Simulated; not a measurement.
Spin states of W(O)2(OH) ([O]=[W](=[O])[OH]). Each multiplicity (2, 4) was relaxed separately from this start (or a copy with other small noise):

```xyz
5

W      0.3146    -0.3873     0.2433
O      1.8844    -0.7955    -0.1784
O     -0.2422    -1.1060     1.6814
O     -0.7092     0.8194    -0.6109
H     -1.2476     1.4694    -1.1354
```

Charge 0. Energies are electronic, without zero-point terms. Only these multiplicities were tried. The multiplicity alone is fixed; the spatial state is the one that the search reached.

Q: Give the order of the spin states from PBE0/def2-TZVP with def2 ECPs (unrestricted).

A: Doublet < quartet. The doublet lies lowest; the quartet follows 72.3 kcal/mol above it.

```csv
state,ΔE (kcal/mol),<S²>,point group,bonding,Hessian
doublet,0.0,0.76,C1,"same bonds, pyramidal, angles summing to 350°",minimum
quartet,72.3,3.76,Cs,"same bonds, trigonal planar",very flat minimum (lowest mode 16 cm⁻¹; its symmetry is not resolved)
```

- doublet: distances W1–O2 1.705 Å, W1–O3 1.706 Å, W1–O4 1.881 Å; angles at W1 112, 117, 121°.
- quartet: distances W1–O2 1.955 Å, W1–O3 1.691 Å, W1–O4 1.899 Å; angles at W1 111, 118, 131°.

Spin–orbit coupling is left out, which matters for heavy atoms.
